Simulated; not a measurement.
Q: The mean radii <r> (bohr) of the occupied orbitals of an atom or ion are listed with their occupations. Calculated with a radial shooting solver on a logarithmic mesh with Libxc functionals: Dirac Kohn-Sham, PBEsol, spin-unpolarised, spherical densities, point nucleus.

| orbital | occ. | <r> |
|---|---|---|
| 1s1/2 | 2 | 0.01342 |
| 2s1/2 | 2 | 0.05556 |
| 2p1/2 | 2 | 0.04494 |
| 2p3/2 | 4 | 0.05531 |
| 3s1/2 | 2 | 0.1448 |
| 3p1/2 | 2 | 0.1359 |
| 3p3/2 | 4 | 0.1546 |
| 3d3/2 | 4 | 0.1332 |
| 3d5/2 | 6 | 0.1387 |
| 4s1/2 | 2 | 0.3144 |
| 4p1/2 | 2 | 0.3126 |
| 4p3/2 | 4 | 0.3495 |
| 4d3/2 | 4 | 0.3457 |
| 4d5/2 | 6 | 0.3567 |
| 4f5/2 | 6 | 0.3449 |
| 4f7/2 | 8 | 0.3503 |
| 5s1/2 | 2 | 0.6532 |
| 5p1/2 | 2 | 0.6788 |
| 5p3/2 | 4 | 0.7582 |
| 5d3/2 | 4 | 0.8467 |
| 5d5/2 | 6 | 0.8748 |
| 6s1/2 | 2 | 1.433 |
| 6p1/2 | 2 | 1.591 |
| 6p3/2 | 4 | 1.808 |
| 5f5/2 | 1.71429 | 1.334 |
| 5f7/2 | 2.28571 | 1.368 |

Name the element and its charge. Open shells, if any, are shared by 2j + 1.

A: Z = 93, neptunium, charge +3: Np3+ in [Rn] 5f4. The 1s radius gives Z: for a bare nucleus <r> = (2 gamma + 1)/(2Z) with gamma = sqrt(1 - (Z/c)^2), 0.01327 bohr for Z = 93, and screening makes it slightly larger (0.01342 here). The occupations add up to 90, and the charge is Z minus that.

The run behind this took 0.24 s on one thread (processor not recorded).
